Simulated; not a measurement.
Rg, configuration [Rn] 5f14 6d10 7s1 (a chosen configuration; the ground configuration is not known).

All-electron calculation, Dirac Kohn-Sham, PBE, spin-unpolarised, spherical densities, finite nucleus; Fermi nuclear charge, rms radius 6.05 fm (estimated from 0.836 A^(1/3) + 0.57 fm). Program: a radial shooting solver on a logarithmic mesh with Libxc functionals.

Energy parts (Ry):
total: -92394.7835
kinetic: 130514.5949
electron-nucleus: -254626.7086
Hartree: 33098.0642
exchange-correlation: -1380.7339

Orbitals (lengths in bohr, moments of r in powers of bohr; <r^-3> diverges for s and p1/2):
| orbital | occ. | eigenvalue (Ry) | <r^2> | <r^4> | <r^-3> | small-component weight |
|---|---|---|---|---|---|---|
| 1s1/2 | 2 | -13723.08 | 0.0001456 | 6.627e-08 | - | 2.01e-01 |
| 2s1/2 | 2 | -2774.926 | 0.002070 | 7.993e-06 | - | 4.95e-02 |
| 2p1/2 | 2 | -2704.323 | 0.001336 | 4.174e-06 | - | 5.02e-02 |
| 2p3/2 | 4 | -1947.368 | 0.002484 | 0.00001222 | 71560 | 3.81e-02 |
| 3s1/2 | 2 | -740.8333 | 0.01367 | 0.0002878 | - | 1.74e-02 |
| 3p1/2 | 2 | -705.8757 | 0.01193 | 0.0002320 | - | 1.75e-02 |
| 3p3/2 | 4 | -523.3300 | 0.01790 | 0.0005028 | 19360 | 1.39e-02 |
| 3d3/2 | 4 | -467.9970 | 0.01311 | 0.0003030 | 3507 | 1.38e-02 |
| 3d5/2 | 6 | -436.4317 | 0.01463 | 0.0003688 | 2352 | 1.30e-02 |
| 4s1/2 | 2 | -209.8741 | 0.06154 | 0.005420 | - | 6.76e-03 |
| 4p1/2 | 2 | -192.7281 | 0.05968 | 0.005220 | - | 6.69e-03 |
| 4p3/2 | 4 | -140.9480 | 0.08383 | 0.01015 | 5652 | 5.30e-03 |
| 4d3/2 | 4 | -114.1294 | 0.07971 | 0.009653 | 999.4 | 5.07e-03 |
| 4d5/2 | 6 | -105.6807 | 0.08661 | 0.01134 | 646.1 | 4.79e-03 |
| 4f5/2 | 6 | -70.46337 | 0.07446 | 0.009365 | 175.2 | 4.43e-03 |
| 4f7/2 | 8 | -67.98854 | 0.07750 | 0.01009 | 158.9 | 4.31e-03 |
| 5s1/2 | 2 | -53.42941 | 0.2392 | 0.07947 | - | 2.54e-03 |
| 5p1/2 | 2 | -45.79818 | 0.2484 | 0.08696 | - | 2.43e-03 |
| 5p3/2 | 4 | -31.11706 | 0.3461 | 0.1687 | 1594 | 1.87e-03 |
| 5d3/2 | 4 | -19.96609 | 0.3929 | 0.2264 | 253.5 | 1.63e-03 |
| 5d5/2 | 6 | -17.87558 | 0.4280 | 0.2690 | 160.3 | 1.52e-03 |
| 6s1/2 | 2 | -9.16779 | 1.016 | 1.452 | - | 7.35e-04 |
| 6p1/2 | 2 | -6.47331 | 1.172 | 1.982 | - | 6.40e-04 |
| 5f5/2 | 6 | -4.81530 | 0.6101 | 0.6319 | 31.43 | 1.08e-03 |
| 5f7/2 | 8 | -4.38732 | 0.6410 | 0.7021 | 27.94 | 1.04e-03 |
| 6p3/2 | 4 | -3.53940 | 1.801 | 4.800 | 293.5 | 4.21e-04 |
| 7s1/2 | 1 | -0.61672 | 7.573 | 92.75 | - | 9.51e-05 |
| 6d3/2 | 4 | -0.60043 | 3.648 | 24.90 | 25.98 | 2.18e-04 |
| 6d5/2 | 6 | -0.40025 | 4.511 | 40.70 | 14.49 | 1.80e-04 |
| 7p1/2 | 0 | -0.17335 | 15.02 | 427.1 | - | 4.65e-05 |

The highest occupied level is 6d5/2 at -5.446 eV. The density falls to 0.001 e/bohr^3 at r = 4.37 bohr.

The calculation behind this took 0.23 s of wall time on one thread (processor not recorded).
